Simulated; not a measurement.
Reactions of `C[CH](F)[GaH][NH2]`.

Gas-phase electronic energies from the program, PBE0-D4/def2-TZVP geometries. CBS: MP2 limit from def2 TZ/QZ plus the TZ coupled-cluster correction, frozen cores. This one scheme is used for every species. DFT in def2-TZVPP. B3LYP here is the variant with VWN-RPA as its local correlation; programs differ in this. For Ga outer-core shells are correlated without core-valence functions, which leaves a few kJ/mol of doubt a bond. Scalar relativity is left out up to krypton. Each species was taken in one conformer, which may not be the lowest.

| reaction | HF/CBS(def2) (eV) | ωB97M-V (eV) | B3LYP-D4 (eV) | CCSD(T)/CBS(def2) (eV) |
| --- | --- | --- | --- | --- |
| `C[CH](F)[GaH][NH2]` + `O[Si](O)(Cl)Cl` → `CO[Si](O)(Cl)Cl` + `[NH2][GaH][CH2]F` | 0.51 | 0.65 | 0.60 | 0.69 |
| `C[CH](F)[GaH][NH2]` + HCl → `CC(F)Cl` + `[NH2][GaH2]` | 0.00 | 0.11 | 0.14 | 0.20 |
| `C[CH](F)[GaH][NH2]` + H₂ → `[NH2][GaH2]` + `CCF` | -0.92 | -0.56 | -0.54 | -0.50 |
| `C[CH](F)[GaH][NH2]` + `O[SiH2]N[SiH2]Cl` → `CN([SiH2]O)[SiH2]Cl` + `[NH2][GaH][CH2]F` | 0.63 | 0.60 | 0.57 | 0.64 |
| `C[CH](F)[GaH][NH2]` + `C#CO[SiH3]` → `[NH2][GaH][O][SiH3]` + `C#CC(C)F` | -2.09 | -1.82 | -1.77 | -1.89 |
| `C[CH](F)[GaH][NH2]` + `OCF` → `CC(F)OCF` + `[NH2][GaH2]` | -0.27 | -0.09 | -0.04 | 0.01 |

Largest T1 diagnostic: 0.014, for `[NH2][GaH2]`.

Wall-clock times of runs on species here (2 to 14 atoms): PBE0-D4/def2-TZVPP single point (16 runs), 0.05 to 3.9 s each on 2 to 4 threads, plus one NVIDIA H100 GPU for 2 of the runs; PBE0-D4/def2-TZVP vibrational analysis (11 runs), 0.15 s to 3.2 min each on 2 to 4 threads. They ran on various AMD EPYC, Arm Neoverse and Intel Xeon processors (where recorded). Some hosts and some GPUs were shared, and the program was a development build.
